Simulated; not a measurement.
Reactions of `[NH2][AlH][C](=O)O[SiH3]`.

Isolated molecules relaxed with PBE0-D4/def2-TZVP; ΔE leaves out vibrations. CBS: MP2 limit from def2 TZ/QZ plus the TZ coupled-cluster correction, frozen cores. This one scheme is used for every species. DFT in def2-TZVPP. For Ga, Se outer-core shells are correlated without core-valence functions, which leaves a few kJ/mol of doubt a bond. Scalar relativity is left out up to krypton. Each species was taken in one conformer, which may not be the lowest.

| reaction | CCSD(T)/CBS(def2) (kcal/mol) |
| --- | --- |
| `[NH2][AlH][C](=O)O[SiH3]` + HCl → `[NH2][AlH][Cl]` + `O=CO[SiH3]` | -40.0 |
| `[NH2][AlH][C](=O)O[SiH3]` + H₂Se → `O=C([SeH])O[SiH3]` + `[NH2][AlH2]` | 6.5 |
| `[NH2][AlH][C](=O)O[SiH3]` + `[GaH3]` → `[NH2][AlH][GaH2]` + `O=CO[SiH3]` | -5.4 |
| `[NH2][AlH][C](=O)O[SiH3]` + NH₃ → `[NH2][AlH][NH2]` + `O=CO[SiH3]` | ? |
| `[NH2][AlH][C](=O)O[SiH3]` + `CNC` → `C[N](C)[AlH][NH2]` + `O=CO[SiH3]` | -19.7 |

Task: Fill in the missing values. (Best estimate.)

Result: Computed: `[NH2][AlH][C](=O)O[SiH3]` + NH₃ → `[NH2][AlH][NH2]` + `O=CO[SiH3]`: -20.3 kcal/mol.

Largest T1 diagnostic: 0.016, for `[NH2][AlH][C](=O)O[SiH3]`.

Wall-clock times of runs on species here (2 to 14 atoms): PBE0-D4/def2-TZVPP single point (13 runs), 0.2 to 5.5 s each; PBE0-D4/def2-TZVP vibrational analysis (11 runs), 1.5 s to 2.1 min each. They ran on 2 to 4 threads of various AMD EPYC, Arm Neoverse and Intel Xeon processors (where recorded). Some hosts were shared, so the times are rough. The program was a development build.
